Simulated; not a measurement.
The numbers below are computed, except where a source is named.
Problem. Cm4+, 92 electrons, occupied as [Hg] 5f6 6p5 7s1 (not the ground configuration). Code: a radial shooting solver on a logarithmic mesh with Libxc functionals. Model: Dirac Kohn-Sham, PBEsol, spin-unpolarised, spherical densities, point nucleus; open shells fill j = l - 1/2 first.

Spin-orbit splittings of the eigenvalues, e(l+1/2) - e(l-1/2), with zeta = 2 splitting/(2l+1) and mean radii in bohr:

| shell | occ. | splitting (eV) | zeta (eV) | <r> j=l-1/2 | <r> j=l+1/2 |
|---|---|---|---|---|---|
| 2p | 6 | 4742 | 3161 | 0.04254 | 0.05334 |
| 3p | 6 | 1105 | 736.6 | 0.1292 | 0.1486 |
| 3d | 10 | 218.4 | 87.35 | 0.1278 | 0.1334 |
| 4p | 6 | 294.4 | 196.3 | 0.2961 | 0.3338 |
| 4d | 10 | ? | ? | 0.3287 | 0.3398 |
| 4f | 14 | 14.39 | 4.111 | 0.3250 | 0.3303 |
| 5p | 6 | 73.58 | 49.05 | 0.6347 | 0.7142 |
| 5d | 10 | 11.02 | 4.407 | 0.7875 | 0.8147 |
| 5f | 6 | 1.551 | 0.4432 | 1.126 | 1.150 |
| 6p | 5 | 13.47 | 8.982 | 1.444 | 1.644 |
| 6d | 0 | 1.367 | 0.5469 | 2.113 | 2.184 |
| 6f | 0 | 0.1349 | 0.03854 | 3.741 | 3.779 |
| 7p | 0 | 2.984 | 1.989 | 3.159 | 3.491 |

Estimate the 4d splitting.

Solution. 53.28 eV (zeta = 21.31 eV).

Run time: the calculation behind this took 0.32 s (wall time) on one thread (processor not recorded).
